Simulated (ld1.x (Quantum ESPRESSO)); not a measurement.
## Po: TM pseudisation with PBE, fully relativistic reference atom.

```
Element                 : Po (Z = 84)
Generator               : ld1.x (Quantum ESPRESSO) 7.5
Type                    : norm-conserving Troullier–Martins (Kleinman–Bylander form)
Functional              : PBE
Relativity              : fully relativistic
Frozen core             : [Kr] 4d10 4f14 5s2
Valence charge          : 22
Reference configuration : 5p6 5d10 6s2 6p4
Partial waves           : 5p (bound): rc 1.30 bohr; 5d (bound): rc 1.60 bohr; 6s (bound): rc 1.55 bohr
Local potential         : the s channel
Core correction         : Bessel-smoothed model core inside 0.95 bohr
```

Open shells are filled in proportion to 2j + 1 (rel_dist='average').

Occupied shells without a wave of their own: 6p. They enter only through the test configuration that unscreens the potential, and ld1.x also counts them in the model core charge.

Estimate the cutoffs (Ry, on a coarse ladder) from which the occupation-weighted sum of valence levels, in a spherical-Bessel basis at the reference potential, stays within 10 and 1 mRy of its value at 400 Ry.

110 Ry and 160 Ry.

Does the potential have ghost states?

No extra level below or beside the all-electron valence levels (p1/2, p3/2, d3/2, d5/2, s, f tested).

Tests: 5p6 5d10 6s2 6p3; 5p6 5d10 6s2 6p2; 5p6 5d10 6s2 6p1; 5p6 5d10 6s2 6p0; 5p6 5d10 6s2 6p3.5; 5p6 5d10 6s1 6p5; 5p5 5d10 6s2 6p4. Which has the largest error in its energy relative to the reference configuration, and how large is it?

5p6 5d10 6s2 6p0, with +13906 meV (all-electron minus pseudo) on +87.21 eV.

ld1.x takes every shell without a wave as core, so the model core holds the 6p electrons as well and exchange and correlation see them twice. This cancels in the reference configuration, but the file is broken for other ones, and its errors say nothing about a proper core correction.

Cost: the run behind this took 3 s of wall time on one thread (processor not recorded).
